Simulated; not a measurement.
Relaxations of different proposals for one formula. [TeH3]+. Multiplicity 1 throughout.

Calculation: frozen-core CCSD(T)/def2-TZVP with def2 ECPs, restricted.

```csv
,start,first stationary point,final structure,point group,ΔE (kcal/mol)
A,trigonal planar,first-order saddle (D3h; trigonal planar; against the end: sorted bond angles differing by up to 28°),"same bonds, pyramidal, angles summing to 275°",C3v,0.0
B,T-shaped,first-order saddle (D3h; trigonal planar; against the end: sorted bond angles differing by up to 28°),"same bonds, pyramidal, angles summing to 275°",C3v,0.0
C,"pyramidal, angles summing to 284°",minimum,"same bonds, pyramidal, angles summing to 275°",C3v,0.0
```

A symmetric start tends to keep its symmetry and may stop on a saddle point; such points were followed down their imaginary modes. ΔE is the electronic energy of the final structure above the lowest one found. Bonds are judged by distance (1.2 times the sum of covalent radii, 1.32 for bridging hydrogen, 1.5 where pieces are held stiffly; atoms across a flat four-ring of two O, N, S or halogen bridges, and doubly bridged s-block atoms, are not joined). These are local relaxations, not a global search.
Frozen orbitals beyond the core potentials: 4.
